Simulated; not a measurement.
The numbers below are computed, except where a source is named.
All-electron atom: Fm3+ in [Hg] 5f(up 6, down 6) 6p(up 2.5, down 2.5) (fractional occupations, a model configuration).

Code: a radial shooting solver on a logarithmic mesh with Libxc functionals. Model: scalar-relativistic Kohn-Sham, PBE, spin-polarised, spherical densities, finite nucleus; Fermi nuclear charge, rms radius 5.89 fm (estimated from 0.836 A^(1/3) + 0.57 fm).

Energy parts (eV):
| part | energy |
|---|---|
| total | -943972.27 |
| kinetic | 1153328.80 |
| electron-nucleus | -2426944.97 |
| Hartree | 344599.32 |
| exchange-correlation | -14955.43 |

Orbitals (lengths in bohr, moments of r in powers of bohr; <r^-3> diverges for s and p1/2):
orbital  occ.  eigenvalue (eV)      <r^2>       <r^4>  <r^-3>
1s          2        -142587.9  0.0002050   1.239e-07       -
2s          2        -27576.26   0.003026  0.00001623       -
2p          6        -22174.27   0.002844  0.00001624   68330
3s          2        -7163.156    0.01943   0.0005708       -
3p          6        -5691.584    0.02161   0.0007308   17130
3d         10        -4574.546    0.01814   0.0005718    1750
4s          2        -1929.631    0.08808     0.01106       -
4p          6        -1450.575     0.1054     0.01609    4707
4d         10        -1024.950     0.1139     0.01976   445.5
4f         14        -594.4804     0.1078     0.02007   102.8
5s          2        -463.7941     0.3593      0.1800       -
5p          6        -310.2632     0.4647      0.3069    1214
5d         10        -164.7192     0.6279      0.5926   96.33
6s          2         -87.9365      1.731       4.301       -
6p          5         -52.2739      2.736       11.11   186.2
5f         12         -32.9826      1.419       4.152   11.65

The highest occupied level is 5f at -32.983 eV. The electron density at the nucleus is 1.368e+07 e/bohr^3 (large components only). Summed over all electrons, <r^2> = 47.79 bohr^2, which gives a Langevin (diamagnetic) susceptibility term of -37.8 x 10^-6 cm^3/mol. The density falls to 0.001 e/bohr^3 at r = 3.33 bohr.

Timing: the calculation behind this took 0.47 s of wall time on one thread (processor not recorded).
